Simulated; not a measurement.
Exchange energies: the exact (Fock) value of the Kohn-Sham orbitals and density-functional approximations, in hartree. Species: As [Ar] 3d10 4s2 4p3; Th4+ [Rn]; Sb18+ [Ar] 3d10 4s2 4p3; Np14+ [Xe] 4f14 5d10 6s1; As4+ [Ar] 3d10 4s1. Method: non-relativistic Kohn-Sham, PBE, spin-polarised, spherical densities, point nucleus; computed with a radial shooting solver on a logarithmic mesh with Libxc functionals. Every spin shell is full or empty, so the densities are truly spherical. Functionals are evaluated on that one density, not self-consistently.

functional,As,Th4+,Sb18+,Np14+,As4+
exact,-81.3857,-414.734,-148.028,-430.839,-80.1904
LDA,-76.817,-399.54,-140.30,-414.99,-75.612
B88,-81.540,-414.80,-148.03,-430.82,-80.312
PBE,-81.149,-413.15,-147.33,-429.10,-79.917
PBEsol,-79.368,-407.42,-144.45,-423.19,-78.158
revPBE,-81.312,-413.47,-147.60,-429.47,-80.093
PW91,-81.503,-414.72,-147.95,-430.71,-80.264
PW86,-81.563,-412.77,-147.77,-428.68,-80.321
WC,-80.665,-412.09,-146.59,-427.98,-79.432
AM05,-77.209,-400.28,-140.94,-415.83,-76.029
EV93,-81.550,-412.29,-147.82,-428.38,-80.368
APBE,-81.856,-415.47,-148.48,-431.49,-80.613
MS2,-81.144,-411.79,-147.17,-427.72,-79.916
Tao-Mo,-80.963,-411.11,-146.81,-427.02,-79.737

Timing: 5 timed runs behind this took 0.18 to 0.32 s of wall time each (median 0.21 s), on one thread (processor not recorded).
